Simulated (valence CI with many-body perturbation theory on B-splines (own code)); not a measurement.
# Sg²⁵⁺: calculated level list

Calculated by valence CI with perturbative core correlation (CI+MBPT): three valence electrons over a frozen Dirac-Fock core [Xe] 4f14 5d10, radial functions for each j: 7 s, 7 p, 7 d, 7 f, 4 g, 2 h, with the one-electron correlation potential Σ1, the two-electron term Σ2, the three-electron term Σ3, Breit, model QED; selected CI, second order for the rest, scaled by the run's own slope (own B-spline code, finite nucleus).

No measured levels were compared; by estimate terms of the open shell hold to a few per cent of their energy, and close levels can change places; configurations with another count of f electrons can be misplaced by thousands of cm⁻¹. Excitations out of the core, of the other parity, are not computed and may begin above about 138 eV (a cautious bound); beyond it only levels of the ground parity were kept, without lifetimes. The start configuration was taken from a lighter ion of the sequence.

Levels 181 to 196 of 196, with energies above the lowest level, (5f5/2 6s^2) J=5/2. "Leading %" is the weight of the configuration and term that name the level; weights of strongly mixed levels are sums over their largest components and can fall short. In the jj column 3d3/2^4 stands for four electrons in 3d with j = 3/2.

| No. | Configuration | Term | J | E (cm⁻¹) | Leading % | g | Second component | Leading jj |
| --- | --- | --- | --- | --- | --- | --- | --- | --- |
| 181 | 5f6p² | ²H° | 11/2 | 1169000 | 62 | 1.153 | 35 % 5f6p² ⁴G° | 5f7/2 6p1/2 6p3/2 (97 %) |
| 182 | 5f6p² | ²P° | 3/2 | 1179300 | 53 | 1.112 | 35 % 5f6p² ²D° | 5f7/2 6p1/2 6p3/2 (97 %) |
| 183 | 5f6p² | ²F° | 5/2 | 1180200 | 50 | 0.984 | 28 % 5f6p² ²D° | 5f7/2 6p1/2 6p3/2 (98 %) |
| 184 | 5f6s6d | ⁴H° | 7/2 | 1279500 | 80 | 0.717 | 14 % 5f6s6d ²G° | 5f5/2 6s 6d3/2 (100 %) |
| 185 | 5f6s6d | ⁴G° | 5/2 | 1279900 | 68 | 0.696 | 15 % 5f6s6d ²F° | 5f5/2 6s 6d3/2 (98 %) |
| 186 | 5f6s6d | ⁴F° | 3/2 | 1281500 | 65 | 0.568 | 26 % 5f6s6d ²D° | 5f5/2 6s 6d3/2 (97 %) |
| 187 | 5f6s6d | ⁴F° | 5/2 | 1289200 | 30 | 1.034 | 19 % 5f6s6d ²D° | 5f5/2 6s 6d3/2 (95 %) |
| 188 | 5f6s6d | ⁴G° | 7/2 | 1291100 | 45 | 1.006 | 22 % 5f6s6d ²G° | 5f5/2 6s 6d3/2 (93 %) |
| 189 | 5f6s6d | ⁴H° | 9/2 | 1291500 | 48 | 0.994 | 21 % 5f6s6d ²G° | 5f5/2 6s 6d3/2 (93 %) |
| 190 | 5f6s6d | ⁴D° | 1/2 | 1303000 | 62 | 0.371 | 30 % 5f6s6d ²P° | 5f5/2 6s 6d3/2 (92 %) |
| 191 | 5f6s6d | ⁴D° | 3/2 | 1305300 | 34 | 1.273 | 30 % 5f6s6d ²P° | 5f5/2 6s 6d3/2 (94 %) |
| 192 | 5f6s6d | ⁴F° | 7/2 | 1325200 | 36 | 1.132 | 18 % 5f6s6d ²G° | 5f7/2 6s 6d3/2 (96 %) |
| 193 | 5f6s6d | ⁴G° | 9/2 | 1325300 | 39 | 1.166 | 24 % 5f6s6d ⁴F° | 5f7/2 6s 6d3/2 (97 %) |
| 194 | 5f6s6d | ⁴D° | 5/2 | 1333600 | 28 | 1.241 | 23 % 5f6s6d ⁴P° | 5f7/2 6s 6d3/2 (96 %) |
| 195 | 5f6s6d | ²G° | 7/2 | 1337200 | 37 | 1.086 | 18 % 5f6s6d ⁴D° | 5f7/2 6s 6d3/2 (93 %) |
| 196 | 5f6s6d | ⁴H° | 11/2 | 1339300 | 60 | 1.143 | 24 % 5f6s6d ²H° | 5f7/2 6s 6d3/2 (89 %) |

Timing: the calculation behind this needed 5.2 min of wall time on one thread of Intel Xeon at 2.3 GHz. The host was shared with other jobs, which can slow a run.
